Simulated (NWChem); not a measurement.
Species: CH5NOSi2; SMILES N1[Si@@H](OC=1)[SiH3]

```xyz
10

Si    -0.0090     2.0054     0.2651
Si     0.1027    -0.1628    -0.6256
N      1.1178    -1.3650     0.2193
C     -0.0150    -1.8980     0.5187
O     -1.1255    -1.2428     0.0192
H     -0.1134     1.9298     1.7448
H      1.2187     2.7574    -0.1102
H     -1.1971     2.7155    -0.2811
H      0.1463    -0.2069    -2.1112
H     -0.2066    -2.7937     1.1149
```
Atoms are numbered in this order, from 1.

Computed with NWChem. The geometry was optimised at B3LYP/6-31G* (spherical d). Static field.

Question: Estimate the computed values for PBE/def2-SVP. Quantities: isotropic polarisability (bohr³); anisotropy (bohr³).

Answer: 
```yaml
isotropic polarisability (bohr³): 67.3
anisotropy (bohr³): 29.8
```
